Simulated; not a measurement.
`N[SiH2][SiH2]C=O` + H₂ → `O=C[SiH2][SiH3]` + NH₃  (hydrogenolysis of the Si–N bond)

Calculated with an electronic-structure code (gas phase, PBE0-D4/def2-TZVP geometries, no zero-point term in ΔE). CCSD(T)/CBS adds triple-zeta CCSD(T) − MP2 to the extrapolated MP2 energy (def2 sets, frozen cores). This one scheme is used for every species. DFT in def2-TZVPP. Each species was taken in one conformer, which may not be the lowest.

| level | ΔE (kcal/mol) | difference from CCSD(T)/CBS |
| --- | --- | --- |
| B97M-V | 2.9 | -1.0 |
| r2SCANh-D4 | 4.1 | 0.2 |
| ωB97X-V | 3.6 | -0.3 |
| PBE0 | 2.1 | -1.8 |
| LC-ωPBE | 2.9 | -1.0 |
| RPA@PBE/def2-TZVPP | 2.7 | -1.2 |
| CCSD/def2-SVP | 0.1 | -3.8 |
| CCSD(T)/def2-SVP | 0.5 | -3.4 |
| SCS-MP2/def2-TZVPP | 4.1 | 0.2 |
| HF/CBS(def2) | 1.3 | -2.6 |
| CCSD(T)/CBS | 3.9 | 0 |

Largest T1 diagnostic among the species: 0.016.

Leaving LDA and LC-ωPBE aside and taking each functional with its dispersion term where it has one, the values, not all of them listed here, spread over 1.6 kcal/mol, from B97M-V to BLYP-D4. LDA lies +1.6 kcal/mol from PBE without D4. The D4 term adds +1.8 kcal/mol with B3LYP and +1.0 kcal/mol with PBE0; it sums over pairs of atoms, weighted by their polarisabilities, and B3LYP, whose exchange is more repulsive, gets the larger term. In def2-TZVPP, CCSD(T) changes the Hartree–Fock value by +2.1 kcal/mol (the triples alone add +0.6 kcal/mol) and MP2 changes it by +3.8 kcal/mol.

CCSD(T)/CBS has its own doubt, a few kJ/mol and more with outer-core shells, so smaller differences from it don't rank the levels.

B3LYP here is the variant with VWN-RPA as its local correlation; programs differ in this.

Wall-clock times of runs on species here (2 to 12 atoms): BLYP-D4/def2-TZVPP single point (4 runs), 0.1 to 4.5 s each; LC-wPBE/def2-TZVPP single point (3 runs), 0.75 to 5.5 s each; wB97X-V/def2-TZVPP single point (4 runs), 0.15 to 13 s each; PBE0-D4/def2-TZVP vibrational analysis (4 runs), 0.15 s to 3 min each. They ran on 2 to 4 threads of various AMD EPYC and Arm Neoverse processors (where recorded). Some hosts were shared with other jobs. The program was a development build.
